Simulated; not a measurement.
Stepwise reaction of `C=[N][Al]([SiH3])[SiH3]` with hydrogen, as a gas-phase model of exchange steps in deposition or etching. ΔE in kJ/mol; ΔG adds harmonic PBE0-D4 terms to CCSD(T)/CBS, at 1 bar.

Calculated with an electronic-structure code (gas phase, PBE0-D4/def2-TZVP geometries, no zero-point term in ΔE). CBS: MP2 limit from def2 TZ/QZ plus the TZ coupled-cluster correction, frozen cores. This one scheme is used for every species. Functionals use def2-TZVPP. B3LYP here is the variant with VWN-RPA as its local correlation; programs differ in this. Each species was taken in one conformer, which may not be the lowest.

| step | reaction | PBE-D4 | B3LYP-D4 | ωB97M-V | CCSD(T)/CBS | ΔG(500 K) |
| --- | --- | --- | --- | --- | --- | --- |
| 1 | `C=[N][Al]([SiH3])[SiH3]` + H₂ → `C=[N][AlH][SiH3]` + SiH₄ | 7.5 | -9.4 | -15.5 | -7.9 | -6.3 |

(1) Give the row of step 2, `C=[N][AlH][SiH3]` + H₂ → `C=[N][AlH2]` + SiH₄. (Best estimate.)

(2) By hand: ΔE of the 2 steps together at CCSD(T)/CBS.

Answers

(1) The program gave:
| step | reaction | PBE-D4 | B3LYP-D4 | ωB97M-V | CCSD(T)/CBS | ΔG(500 K) |
| --- | --- | --- | --- | --- | --- | --- |
| 2 | `C=[N][AlH][SiH3]` + H₂ → `C=[N][AlH2]` + SiH₄ | 4.6 | -12.6 | -18.1 | -10.5 | -4.3 |

(2) (-7.9) + (-10.5) = -18.4 kJ/mol, or -9.2 kJ/mol a step.

In ΔE the steps differ by no more than 2.6 kJ/mol. All are downhill at CCSD(T)/CBS. ΔG lies between -6.3 and -4.3 kJ/mol a step. PBE-D4 differs from CCSD(T)/CBS by 15.1 to 15.4 kJ/mol a step. Isolated molecules leave out the surface, adducts and barriers. Largest T1 diagnostic: 0.016.

Wall times of runs on species here (2 to 13 atoms): PBE-D4/def2-TZVPP single point (5 runs), 0.1 to 3 s each; B3LYP-D4/def2-TZVPP single point (5 runs), 0.1 to 6.5 s each; CCSD(T)/def2-TZVPP single point (5 runs), 0.1 s to 3.4 min each; PBE0-D4/def2-TZVP vibrational analysis (5 runs), 0.15 s to 4.7 min each. They ran on 2 to 4 threads of various Arm Neoverse and Intel Xeon processors (where recorded). Some hosts were shared, so the times are rough. The program was a development build.
